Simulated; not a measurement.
All-electron atom: Md XLVII in [Kr] 4d10 4f9.

Calculated with a radial shooting solver on a logarithmic mesh with Libxc functionals: scalar-relativistic Kohn-Sham, BLYP, spin-polarised, spherical densities, finite nucleus; open shells are filled with parallel spins first (spin-orbit coupling, left out, can overturn this in heavy ions); Fermi nuclear charge, rms radius 5.89 fm (estimated from 0.836 A^(1/3) + 0.57 fm).

Energy parts (hartree):
total: -34322.3678
kinetic: 42434.7899
electron-nucleus: -84601.6291
Hartree: 8327.2406
exchange-correlation: -482.7693

Orbitals (lengths in bohr, moments of r in powers of bohr; <r^-3> diverges for s and p1/2; r(90%) holds 90 % of the orbital's charge):
\begin{tabular}{lrrrr}
orbital & occ. & eigenvalue (hartree) & <r^-3> & r(90%) \\ \hline
1s down & 1 & -5445.296 & - & 0.0221 \\
1s up & 1 & -5445.295 & - & 0.0221 \\
2s up & 1 & -1113.848 & - & 0.0777 \\
2s down & 1 & -1113.836 & - & 0.0777 \\
2p up & 3 & -905.4106 & 71530 & 0.0779 \\
2p down & 3 & -905.3987 & 71530 & 0.0779 \\
3s up & 1 & -340.7670 & - & 0.188 \\
3s down & 1 & -340.4654 & - & 0.188 \\
3p up & 3 & -283.9440 & 18160 & 0.200 \\
3p down & 3 & -283.6111 & 18200 & 0.200 \\
3d up & 5 & -241.8931 & 1836 & 0.189 \\
3d down & 5 & -241.6318 & 1840 & 0.189 \\
4s up & 1 & -138.0652 & - & 0.381 \\
4s down & 1 & -137.6240 & - & 0.381 \\
4p up & 3 & -118.7561 & 5471 & 0.414 \\
4p down & 3 & -118.3559 & 5448 & 0.414 \\
4d up & 5 & -102.3862 & 530.8 & 0.428 \\
4d down & 5 & -101.9891 & 528.0 & 0.429 \\
4f up & 7 & -86.89503 & 128.7 & 0.410 \\
4f down & 2 & -86.42207 & 128.3 & 0.411 \\
5s up & 0 & -72.95866 & - & 0.676 \\
5s down & 0 & -72.74888 & - & 0.678 \\
5p up & 0 & -65.12155 & 2087 & 0.734 \\
5p down & 0 & -64.94416 & 2073 & 0.736 \\
\end{tabular}

The highest occupied level is 4f down at -2351.7 eV. Summed over all electrons, <r^2> = 2.837 bohr^2, which gives a Langevin (diamagnetic) susceptibility term of -2.25 x 10^-6 cm^3/mol. For comparison, the ionisation energy in NIST's Atomic Spectra Database is 2290 eV (theoretical). In exact Kohn-Sham theory the highest level is minus the ionisation energy, but local and semilocal functionals leave it too shallow, through self-interaction and a potential that decays too fast; potentials with the right tail come closer.

The calculation behind this took 0.23 s (wall time) on one thread (processor not recorded).
